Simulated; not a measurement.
Mt, 109 electrons, occupied as [Hg] 5f14 6p5.5 6d7.5 7s2 (fractional occupations, a model configuration). All-electron calculation, Dirac Kohn-Sham, PBE, spin-unpolarised, spherical densities, point nucleus; open shells are shared between the two j in proportion to 2j + 1. Program: a radial shooting solver on a logarithmic mesh with Libxc functionals.

Radial electron density D(r) = 4 pi r^2 rho(r):

```
   r/bohr * D(r) (the largest magnitude, 222, reaches the edge; | marks zero)
 0.001012 |               *
 0.001178 |                  *
 0.001382 |                     *
 0.001609 |                        *
 0.001888 |                            *
 0.002198 |                               *
 0.002579 |                                   *
 0.003003 |                                      *
 0.003524 |                                         *
 0.004102 |                                            *
 0.004814 |                                              *
 0.005604 |                                               *
 0.006577 |                                               *
 0.007656 |                                             *
 0.008985 |                                           *
  0.01046 |                                         *
  0.01227 |                                        *
   0.0144 |                                       *
  0.01677 |                                        *
  0.01968 |                                           *
  0.02291 |                                                *
  0.02688 |                                                    *
   0.0313 |                                                     *
  0.03673 |                                                    *
  0.04276 |                                                 *
  0.05018 |                                             *
  0.05841 |                                            *
  0.06855 |                                               *
   0.0798 |                                                    *
  0.09365 |                                                      *
    0.109 |                                                   *
   0.1279 |                                           *
   0.1489 |                                     *
   0.1748 |                                     *
   0.2035 |                                         *
   0.2388 |                                         *
    0.278 |                                  *
   0.3262 |                        *
   0.3828 |                 *
   0.4457 |                *
    0.523 |                *
   0.6088 |               *
   0.7145 |            *
   0.8318 |        *
   0.9761 |      *
    1.136 |    *
    1.333 |   *
    1.552 |  *
    1.822 | *
    2.121 |*
    2.489 |*
    2.897 |*
      3.4 *
    3.958 *
    4.645 *
    5.407 *
    6.346 *
    7.387 *
    8.669 *
```

D(r) has 5 maxima, at r = 0.00593, 0.0321, 0.0929, 0.220, 0.511 bohr, and minima at 0.0140, 0.0566, 0.160, 0.439 bohr, inside which lie 2.21, 10.59, 30.27, 63.67 electrons.

Time and hardware: the calculation behind this took 0.22 s of wall time on one thread (processor not recorded).
